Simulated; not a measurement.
Reactions of C₂H₁₀B₂Si (`CBB(C)[SiH3]`).

Calculated with an electronic-structure code (gas phase, PBE0-D4/def2-TZVP geometries, no zero-point term in ΔE). CBS: MP2 limit from def2 TZ/QZ plus the TZ coupled-cluster correction, frozen cores. This one scheme is used for every species. DFT in def2-TZVPP. B3LYP here is the variant with VWN-RPA as its local correlation; programs differ in this. For Ge outer-core shells are correlated without core-valence functions, which leaves a few kJ/mol of doubt a bond. Scalar relativity is left out up to krypton. Each species was taken in one conformer, which may not be the lowest. Close contacts that the SMILES don't draw, and that count in the energies: H···Al 1.95 Å in `CB[NH][AlH2]`.

| reaction | B3LYP-D4 (eV) | PBE0-D4 (eV) | PBE-D4 (eV) | CCSD(T)/CBS(def2) (eV) |
| --- | --- | --- | --- | --- |
| `CBB(C)[SiH3]` → `CBBC` + `[SiH2]` | 2.36 | 2.59 | 2.56 | 2.38 |
| `CBB(C)[SiH3]` + H–F → `CB(F)[SiH3]` + `BC` | -1.49 | -1.36 | -1.31 | -1.44 |
| `CBB(C)[SiH3]` + `[SH][GeH3]` → `CB[S][GeH3]` + `CB[SiH3]` | -0.94 | -0.93 | -0.89 | -1.01 |
| `CBB(C)[SiH3]` + `C#CN` → `C#CN[SiH3]` + `CBBC` | -0.57 | -0.43 | -0.35 | -0.59 |
| `CBB(C)[SiH3]` + `[SiH3]CC=S` → `[SiH3][SiH2]CC=S` + `CBBC` | -0.11 | -0.12 | -0.09 | -0.12 |
| `CBB(C)[SiH3]` + `C[CH2][AlH][OH]` → `C[CH2][AlH][O][SiH3]` + `CBBC` | -1.21 | -1.04 | -0.91 | -1.21 |
| `CBB(C)[SiH3]` + H₂ → `CBBC` + SiH₄ | -0.27 | -0.19 | -0.11 | -0.28 |
| `CBB(C)[SiH3]` + `[NH2][AlH2]` → `CB[NH][AlH2]` + `CB[SiH3]` | -1.14 | -1.18 | -1.12 | -1.23 |
| `CBB(C)[SiH3]` + `NCF` → `CBNCF` + `CB[SiH3]` | -1.36 | -1.30 | -1.23 | -1.40 |
| `CBB(C)[SiH3]` + NH₃ → `CB(N)[SiH3]` + `BC` | -1.44 | -1.37 | -1.32 | -1.45 |

Largest T1 diagnostic: 0.016, for `[SiH3][SiH2]CC=S`.

Wall-clock times of runs on species here (2 to 15 atoms): PBE-D4/def2-TZVPP single point (23 runs), 0.1 to 4.8 s each; B3LYP-D4/def2-TZVPP single point (23 runs), 0.1 to 10 s each; PBE0-D4/def2-TZVP relaxation (23 runs), 0.15 to 78 s each; PBE0-D4/def2-TZVP vibrational analysis (19 runs), 0.15 s to 3.9 min each. They ran on 2 to 4 threads of various AMD EPYC, Arm Neoverse and Intel Xeon processors (where recorded). Some hosts were shared, and the program was a development build.
